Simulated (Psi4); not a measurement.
Ag, charge +1, singlet (core potentials on Ag). Base run: CAM-B3LYP/def2-TZVPD (Psi4).

Psi4 was given this input:
```
memory 2 GB

molecule mol {
1 1
Ag    0.000000    0.000000    0.000000
}

set {
  basis def2-tzvpd
  reference rks
}

energy('cam-b3lyp')
print_variables()
```

The base run was repeated with changes; each row names its change, and settings that it needs were set with it.

```
change                                                   ΔE vs base (µEh)  basis functions  orbitals kept  SCF cycles
-------------------------------------------------------  ----------------  ---------------  -------------  ----------
base                                                                  0.0               40             40           8
s_tolerance = 1e-4 (with s_orthogonalization canonical)               0.0               40             40           8
s_orthogonalization = symmetric                                       0.0               40             40           8
puream = off                                                         -280               46             46           8
s_tolerance = 1e-5 (with s_orthogonalization canonical)               0.0               40             40           8
s_tolerance = 1e-6 (with s_orthogonalization canonical)               0.0               40             40           8
s_orthogonalization = partialcholesky                                 0.0               40             40           8
s_tolerance = 1e-3 (with s_orthogonalization canonical)               0.0               40             40           8
s_tolerance = 1e-2 (with s_orthogonalization canonical)               0.0               40             40           8
```
